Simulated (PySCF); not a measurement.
The vertical singlet excitations below were computed for one of the candidates. The calculation used TDDFT PBE0/def2-SVPD, vertical, gas phase, core orbitals frozen in the response in PySCF. Geometries: GFN2-xTB, one conformer each.

```
state  E (eV)  λ (nm)       f
   S1    4.37   283.9  0.0019
   S2    6.05   204.9  0.0012
   S3    6.44   192.5   0.029
   S4    6.57   188.6  0.0017
   S5    6.78   182.8  0.0042
   S6    7.01   176.8  0.0065
```

Question: Which structure fits? All have the formula C7H10O.
A. `C[C@]12C[C@H](C1)[C@@H]2C=O`
B. `C=C/C=C1\C[C@H]1CO`
C. `COC1=CC=CCC1`
D. `C#CCC(=O)C(C)C`
E. `C=C/C=C\C=C\CO`

Answer: D. Its S1 lies at 4.37 eV; the nearest of the others has S1 at 4.05 eV. S1 is HOMO→LUMO (93%). Löwdin shares by element: HOMO oxygen 44%, carbon 31% or more (atoms not listed hold the other 25%); LUMO carbon 48% or more, oxygen 31% (atoms not listed hold the other 21%). At the same level the other candidates give, for their lowest levels:
- `COC1=CC=CCC1`: 4.69 eV (f 0.185); 5.41 eV (f 0.005); 5.90 eV (f 0.016); 5.98 eV (f 0.007); 6.50 eV (f 0.015); T1 2.89 eV; HOMO -5.67, LUMO -0.29 eV
- `C=C/C=C\C=C\CO`: 4.71 eV (f 0.976); 5.61 eV (f 0.009); 5.84 eV (f 0.009); 5.95 eV (f 0.014); 6.06 eV (f 0.003); T1 2.52 eV; HOMO -6.19, LUMO -1.35 eV
- `C[C@]12C[C@H](C1)[C@@H]2C=O`: 4.05 eV (f 0.000); 6.61 eV (f 0.007); 6.93 eV (f 0.006); 7.00 eV (f 0.018); 7.14 eV (f 0.015); T1 3.41 eV; HOMO -7.30, LUMO -0.95 eV
- `C=C/C=C1\C[C@H]1CO`: 5.58 eV (f 0.830); 5.96 eV (f 0.046); 6.38 eV (f 0.010); 6.42 eV (f 0.030); 6.63 eV (f 0.002); T1 3.16 eV; HOMO -6.64, LUMO -0.85 eV

The values belong to the conformer `[CH:1]#[C:2][CH2:3][C:4](=[O:5])[CH:6]([CH3:7])[CH3:8]`: C2–C3–C4–O5 -119°, C3–C4–C6–C7 101°.
Triplets come from the Tamm–Dancoff approximation.

Timing: 5 timed runs behind this (TDDFT PBE0/def2-SVPD; inputs of 18 atoms) needed 76 s to 1.9 min of wall time each (median 1.8 min), on one thread of Arm Neoverse N1 or Arm Neoverse V1 (where recorded). Some hosts were shared with other jobs, which can slow a run.
